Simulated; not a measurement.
Q: Valence configurations of Md+ (all share [Rn]). All-electron calculation, scalar-relativistic Kohn-Sham, PBE, spin-polarised, spherical densities, point nucleus; open shells are filled with parallel spins first (spin-orbit coupling, left out, can overturn this in heavy ions). Program: a radial shooting solver on a logarithmic mesh with Libxc functionals. Order these by energy: 5f12 6d0.5 7s1.5; 5f12 7s2; 5f12 6d1 7s1; 5f12 6d0.5 7s1 7p0.5; 5f11 6d2 7s1; 5f13 6d0.5 7s0.5; 5f13 7p1; 5f13 6d1; 5f13 7s1; 5f14.

A: From the lowest, in eV above it: 5f14 0.000; 5f13 7s1 0.327; 5f13 6d0.5 7s0.5 2.140; 5f13 6d1 3.963; 5f13 7p1 4.984; 5f12 7s2 5.015; 5f12 6d0.5 7s1.5 6.275; 5f12 6d1 7s1 7.285; 5f12 6d0.5 7s1 7p0.5 8.413; 5f11 6d2 7s1 17.009. NIST lists [Rn] 5f13 7s1 as the ground configuration; this level of theory puts 5f14 lower, by 0.327 eV. The energies are those of spherical high-spin densities, not of single terms.

Time and hardware: 10 timed runs behind this took 0.38 to 0.5 s of wall time each (median 0.42 s), on one thread (processor not recorded).
